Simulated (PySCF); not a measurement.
**Ionisation energy of Ac(70+) by level of theory**

Ac(70+) [Ar] 3d1 (2D) → Ac(71+) [Ar] (1S), as a difference of total energies. Calculation: PySCF 2.14, in an uncontracted even-tempered set (17 s from 22 bohr⁻², ratio 2.5; 13 p from 29 bohr⁻², ratio 2.5; 7 d from 29 bohr⁻², ratio 2.5; 4 f from 100 bohr⁻², ratio 2.7; 3 g from 150 bohr⁻², ratio 2.7); the spin-free X2C one-electron Hamiltonian (Gaussian nucleus). Correlated levels: outer shells: [Ne] frozen; virtual orbitals above 40 to 60 times the deepest correlated orbital energy dropped. The calculations carry no spin-orbit coupling.

```csv
method,ionisation energy (eV)
UHF,8380.4
PBE,8382.5
PBE0,8382.4
r2SCAN,8383.6
revPBE,8382.5
MP2 (outer shells),8380.2
SCS-MP2 (outer shells),8380.1
```

**Question.** Estimate what LDA gives.

**Answer.** 8380.1 eV, closest to SCS-MP2 (outer shells) among the rows shown.

**Question.** Estimate what BP86 gives.

**Answer.** 8383.5 eV, closest to r2SCAN among the rows shown.

A first-order spin-orbit estimate (lowest level to lowest level, LS coupling) adds 108.5 eV.

Breit and QED terms and the two-electron picture change are absent.

First order in ζ underestimates the shift of j = l − 1/2 levels at high Z.

For comparison: 8480 ± 60 eV (theoretical estimate listed by NIST; NIST Atomic Spectra Database, ionization energies).
